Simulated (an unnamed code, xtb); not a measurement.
One start relaxed at several levels (xtb for GFN2-xTB, else the unnamed code in def2-TZVP with def2 ECPs; the unnamed code runs unrestricted): W(O)2(OH)2, start shape: tetrahedral.

```xyz
7

W     -0.0536    -0.5390     0.0788
O      1.1282    -1.7353    -0.1337
O     -1.5004    -1.2586     0.5913
O     -0.3385     0.3474    -1.5371
H     -0.5131     1.0171    -2.2127
O      0.5223     0.6818     1.3638
H      0.7552     1.4865     1.8496
```
Charge 0, spin multiplicity 3.

Bonds are judged by distance (1.2 times the sum of covalent radii, 1.32 for bridging hydrogen, 1.5 where pieces are held stiffly; atoms across a flat four-ring of two O, N, S or halogen bridges, and doubly bridged s-block atoms, are not joined).

The multiplicity alone is fixed; the levels may sit in different spatial states.

```csv
level,first stationary point,lowering from it (kcal/mol),final structure,point group,O–W bonds (Å),O–H bonds (Å),lowest mode (cm⁻¹),"rough cost (core-s, shared machine)"
GFN2-xTB,minimum,0.0,"same bonds, four-coordinate with largest angles of 166° and 165°",C2,1.741 to 1.854,0.964,65,-
PBE-D3(BJ),minimum,0.0,"same bonds, four-coordinate with largest angles of 114° and 114°",C2v,1.797 to 1.921,0.984,81,400
```

Spin–orbit coupling is left out, which matters for heavy atoms. The multiplicity was held at 3; other spin states were not compared, and one may lie lower.
GFN2-xTB: This xTB method has no spin polarisation; the multiplicity only sets the occupations.
PBE-D3(BJ): Another start of this set ends 4.19 kcal/mol lower at this level (four-coordinate with largest angles of 136° and 136°; that end against this one: sorted bond angles differing by up to 22°; H–O–W–O torsions 18/82/137° against 0/116°; C2).
PBE-D3(BJ): At the end point <S²> = 2.01.
